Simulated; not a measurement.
```xyz
13

C     1.711   -0.384    1.373
C     0.438   -0.348    1.747
Sn   -1.054    0.491    0.523
F    -2.699   -0.379    0.983
F    -1.421    2.293    1.061
C    -0.800    0.521   -1.565
C    -0.063   -0.386   -2.194
H     2.478   -0.818    2.010
H     2.058    0.021    0.427
H     0.134   -0.764    2.703
H    -1.290    1.314   -2.122
H     0.064   -0.365   -3.273
H     0.443   -1.196   -1.675
```

The species carries charge 0 and has multiplicity 1. Sn takes the def2 core potential.

**Question.** List the ωB97M-V/def2-TZVPP orbital energies in eV. (An estimate is asked.)

**Answer.** Computed: Occupied: -676.15, -676.15, -282.43, -282.43, -282.38, -282.38, -143.69, -98.32, -98.29, -98.21, -34.71, -34.49, -31.92, -31.86, -31.82, -31.61, -31.14, -24.94, -24.73, -19.57, -19.23, -17.33, -15.95, -15.93, -14.86, -14.52, -14.19, -13.65, -13.57, -13.27, -13.04, -12.17, -11.17, -11.12, -10.81. Lowest empty: 0.68, 1.04, 1.57, 2.23, 2.39, 2.69, 3.30, 3.63.

Wall-clock times of runs on this molecule (13 atoms): B97M-V/def2-TZVPP single point, 21 s; wB97M-V/def2-TZVPP single point, 31 s. They ran on 4 threads of AMD EPYC 7R43. The hosts were shared with other jobs. The program was a development build.
